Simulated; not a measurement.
Results of a calculation; reference values are marked as such.
Species: neutral meitnerium. Configuration: [Rn] 5f14 6d7 7s2 (a chosen configuration; the ground configuration is not known).

Level of theory: scalar-relativistic Kohn-Sham, SCAN, spin-unpolarised, spherical densities, finite nucleus; meta-GGA in the generalised Kohn-Sham scheme; Fermi nuclear charge, rms radius 6.02 fm (estimated from 0.836 A^(1/3) + 0.57 fm) (a radial shooting solver on a logarithmic mesh with Libxc functionals).

Energy parts (eV):
total: -1186303.94
kinetic: 1534521.19
electron-nucleus: -3129732.42
Hartree: 426561.19
exchange-correlation: -17653.90

Orbitals (lengths in bohr, moments of r in powers of bohr; r(90%) holds 90 % of the orbital's charge):
orbital  occ.  eigenvalue (eV)  r(90%)       <r^4>      <r>
1s          2        -178642.7  0.0196   7.407e-08  0.01033
2s          2        -35923.17  0.0685   9.178e-06  0.04333
2p          6        -27507.86  0.0708  0.00001057  0.04306
3s          2        -9567.646   0.166   0.0003251   0.1128
3p          6        -7307.629   0.182   0.0004640   0.1216
3d         10        -5849.380   0.173   0.0003725   0.1120
4s          2        -2694.520   0.344    0.006108   0.2409
4p          6        -1961.205   0.386    0.009608   0.2680
4d         10        -1403.353   0.407     0.01174   0.2769
4f         14        -874.7929   0.402     0.01095   0.2640
5s          2        -675.3171   0.674     0.09138   0.4795
5p          6        -434.7155   0.778      0.1620   0.5503
5d         10        -234.0959   0.899      0.2852   0.6236
6s          2        -111.0809    1.42       1.782    1.004
6p          6         -50.5517    1.81       4.775    1.265
5f         14         -50.2910    1.18      0.8642   0.7745
7s          2          -8.4767    3.93       104.0    2.682
6d          7          -6.1230    3.07       41.09    1.980

The highest occupied level is 6d at -6.123 eV. The density falls to 0.001 e/bohr^3 at r = 4.52 bohr. Summed over all electrons, <r^2> = 81.53 bohr^2, which gives a Langevin (diamagnetic) susceptibility term of -64.6 x 10^-6 cm^3/mol.

Time and hardware: the run behind this took 0.2 s of wall time on one thread (processor not recorded).
